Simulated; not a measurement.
Reactions of CH3ClFInO (`C[O][In]([F])[Cl]`).

Computed with an electronic-structure code on PBE0-D4/def2-TZVP structures; ΔE is electronic, products minus reactants. CCSD(T)/CBS adds triple-zeta CCSD(T) − MP2 to the extrapolated MP2 energy (def2 sets, frozen cores). This one scheme is used for every species, atoms too. DFT in def2-TZVPP. No spin–orbit coupling; open shells (•) take unrestricted orbitals. Spin–orbit coupling would lower the free atoms: a little for C, Cl, F, O; strongly for In. Elements past krypton have def2 core potentials. Bonds to Br, In are less sure, by a few kJ/mol each and by 10 to 20 or more in all where they break to atoms, as the def2 sets lack core-valence functions. Scalar relativity is left out up to krypton. Each species was taken in one conformer, which may not be the lowest.

| reaction | CCSD(T)/CBS(def2) (kJ/mol) |
| --- | --- |
| `C[O][In]([F])[Cl]` + `N[SiH2]F` → `C[O][In]([NH2])[F]` + `F[SiH2]Cl` | 61 |
| `C[O][In]([F])[Cl]` + HBr → `C[O][In]([Cl])[Br]` + H–F | -87 |
| `C[O][In]([F])[Cl]` + H–F → `[F][In]([F])[Cl]` + CH₃OH | ? |
| `C[O][In]([F])[Cl]` + ethylene → `C=[CH][In]([F])[Cl]` + CH₃OH | 15 |
| `C[O][In]([F])[Cl]` + NH₃ → `C[O][In]([NH2])[F]` + HCl | 94 |
| `C[O][In]([F])[Cl]` + H–F → `C[O][In]([F])[F]` + HCl | ? |
| `C[O][In]([F])[Cl]` → C• + Cl• + F• + 3 H• + In• + O• | 2701 |
| `C[O][In]([F])[Cl]` + HCl → `[F][In]([Cl])[Cl]` + CH₃OH | -86 |
| `C[O][In]([F])[Cl]` + `O=C/C=C\O` → `[F][In-]1([Cl])[O]C=CC=[O+]1` + CH₃OH | -123 |
| `C[O][In]([F])[Cl]` → `[F][InH][Cl]` + `C=O` | ? |

Q: Fill in the missing values. (An estimate is asked.)

A: The calculation gave: `C[O][In]([F])[Cl]` + H–F → `[F][In]([F])[Cl]` + CH₃OH: -20.0 kJ/mol; `C[O][In]([F])[Cl]` + H–F → `C[O][In]([F])[F]` + HCl: +67.4 kJ/mol; `C[O][In]([F])[Cl]` → `[F][InH][Cl]` + `C=O`: +114.6 kJ/mol.

Largest T1 diagnostic: 0.018, for `O=C/C=C\O`.

Wall times of runs on species here (2 to 11 atoms): PBE0-D4/def2-TZVPP single point (19 runs), 0.15 to 8 s each on 2 to 4 threads, plus one NVIDIA H100 GPU for one of the runs; PBE0-D4/def2-TZVP vibrational analysis (19 runs), 1.2 s to 2.9 min each on 2 to 4 threads, plus one NVIDIA H100 GPU for 3 of the runs. They ran on AMD EPYC 7R13 or Arm Neoverse V1 (where recorded). Some hosts and some GPUs were shared, so the times are rough. The program was a development build.
